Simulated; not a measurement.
**What each rung costs, and what it gives**

Saddle point of CH$_{7}$NSSi, closed shell (CH₇NSSi ([CH3][NH][SiH2][SH]) → CH₅NSi ([CH3][N][SiH2]) + H₂S; bonds formed: S2–H5; bonds broken: Si1–S2, N3–H5), PBE0-D4/def2-TZVP structure:

Si1  (-0.297, -1.015, -0.810)
S2  (1.899, -1.544, 0.312)
N3  (-0.060, 0.549, -0.534)
C4  (-0.681, 1.561, 0.265)
H5  (1.504, -0.200, 0.002)
H6  (-1.305, -1.901, -0.148)
H7  (0.148, -1.603, -2.093)
H8  (1.341, -1.447, 1.530)
H9  (-1.603, 1.236, 0.769)
H10  (-0.943, 2.437, -0.342)
H11  (-0.004, 1.926, 1.049)
(Å)

Barriers are electronic and count from the start structure reached by relaxing down the imaginary mode.

Program: an electronic-structure code. Basis: as named in each row. Cores are frozen in the correlated methods. B3LYP uses VWN-RPA correlation. Extrapolation: Hartree–Fock as exp(−7.88 √X), correlation as X^−2.97.

Times are rough, for one single point on 4 threads of a shared host (Arm Neoverse V2).

The estimate by CCSD(T) at an estimated basis limit (MP2 extrapolated from triple and quadruple zeta, plus CCSD(T) − MP2 in triple zeta) is 70.87 kcal/mol.

| method | basis | time (s) | barrier (kcal/mol) | method less estimate |
| --- | --- | --- | --- | --- |
| HF | STO-3G | under 1 | 125.48 | 54.61 |
| PBE-D4 | STO-3G | under 1 | 78.50 | 7.63 |
| SPW92 | def2-SVP | under 1 | 60.67 | -10.20 |
| B3LYP-D4 | 6-31G | under 1 | 77.49 | 6.62 |
| PBE-D4 | def2-SVP | under 1 | 61.51 | -9.36 |
| PBE0-D4 | def2-SVP | under 1 | 68.87 | -2.00 |
| SPW92 | def2-TZVPP | 1 | 61.14 | -9.73 |
| PBE-D4 | def2-TZVPP | 2 | 61.95 | -8.92 |
| BLYP-D4 | def2-TZVPP | 2 | 61.88 | -8.99 |
| B3LYP-D4 | def2-TZVPP | 2 | 67.76 | -3.11 |
| BHLYP-D4 | def2-TZVPP | 2 | 75.38 | 4.51 |
| CAM-B3LYP-D4 | def2-TZVPP | 3 | 71.40 | 0.52 |
| PBE0-D4 | def2-TZVPP | 3 | 68.88 | -1.99 |
| CCSD(T) | def2-SVP | 3 | 71.13 | 0.26 |
| wB97M-V | def2-SVP | 3 | 70.58 | -0.29 |
| r2SCAN-D4 | def2-TZVPP | 4 | 66.94 | -3.93 |
| r2SCAN0-D4 | def2-TZVPP | 4 | 71.64 | 0.77 |
| RPA on PBE | def2-TZVPP | 4 | 68.82 | -2.05 |
| B2PLYP | def2-TZVPP | 6 | 69.11 | -1.76 |
| PBE-QIDH | def2-TZVPP | 6 | 72.38 | 1.51 |
| wB97X-V | def2-TZVPP | 6 | 72.93 | 2.06 |
| wB97M-V | def2-TZVPP | 8 | 70.94 | 0.07 |
| B97M-V | def2-TZVPP | 9 | 69.62 | -1.26 |
| MP2 | def2-QZVPP | 19 | 69.62 | -1.25 |
| CCSD(T) | def2-TZVPP | 99 | 70.81 | -0.06 |

All methods are single points on the PBE0-D4 structures.

T1 diagnostic: at most 0.017.

Labels in which every atom is bracketed show which atoms are joined, not bond orders.
